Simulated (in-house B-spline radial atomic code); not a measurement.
## Ionising the einsteinium ion Es⁶⁷⁺ with different functionals

Computed with a radial B-spline atomic code at the basis-set limit: scalar-relativistic (spin-free X2C) Hamiltonian, Fermi nucleus of rms radius 5.85048 fm, spin-polarised at highest spin, spherical fractional occupations for the functionals. The ionisation energy is the difference of two self-consistent energies, [Ar] 3d10 4s2 4p2 → [Ar] 3d10 4s2 4p1, without Breit or QED terms; ε is the level of the shell that loses the electron (its least bound occupied spin orbital). There is no spin-orbit coupling in this Hamiltonian.

Hybrids are left out here: with spherical fractional occupations of an open shell their exact exchange keeps a self-interaction that integer-occupation calculations don't have.

```tsv
method	rung	ΔSCF (eV)	-ε(4p) (eV)
AM05	GGA	?	?
BLYP	GGA	4941.0	4899.6
TPSS	meta-GGA	?	?
revTPSS	meta-GGA	4939.9	4899.4
```

(1) What does TPSS give?

(2) What does AM05 give?

(3) How do they compare with the NIST value?

Results:

(1) ΔSCF 4940.1 eV, and -ε(4p) = 4899.4 eV.

(2) ΔSCF 4939.9 eV, and -ε(4p) = 4898.7 eV.

(3) NIST lists 5260 eV ± 40 (tabulated theory, ground level to ground level). Errors run from -320.1 to -319.0 eV. The correlated functionals all miss on the same side by more than they spread, so the cause is common to them (spin-orbit coupling, Breit-QED terms, multiplet and fine-structure energies, or a listed next ion that isn't the cheapest removal here) and closeness doesn't rank the functionals.

Time and hardware: 4 timed runs behind this took 0.15 to 0.26 s of wall time each, on one thread (processor not recorded).
